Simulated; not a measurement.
The barium ion Ba5+, configuration [Kr] 4d10 5s2 5p3. Calculated with a radial shooting solver on a logarithmic mesh with Libxc functionals: Dirac Kohn-Sham, PBEsol, spin-unpolarised, spherical densities, point nucleus; open shells fill j = l - 1/2 first.

Spin-orbit splittings of the eigenvalues, e(l+1/2) - e(l-1/2), with zeta = 2 splitting/(2l+1) and mean radii in bohr:

| shell | occ. | splitting (eV) | zeta (eV) | <r> j=l-1/2 | <r> j=l+1/2 |
|---|---|---|---|---|---|
| 2p | 6 | 381.5 | 254.3 | 0.09195 | 0.09794 |
| 3p | 6 | 73.75 | 49.16 | 0.2816 | 0.2935 |
| 3d | 10 | 15.73 | 6.291 | 0.2644 | 0.2681 |
| 4p | 6 | 15.48 | 10.32 | 0.6957 | 0.7228 |
| 4d | 10 | 2.648 | 1.059 | 0.7898 | 0.7995 |
| 5p | 3 | 2.699 | 1.799 | 1.689 | 1.746 |

Time and hardware: the run behind this needed 0.23 s on one thread (processor not recorded).
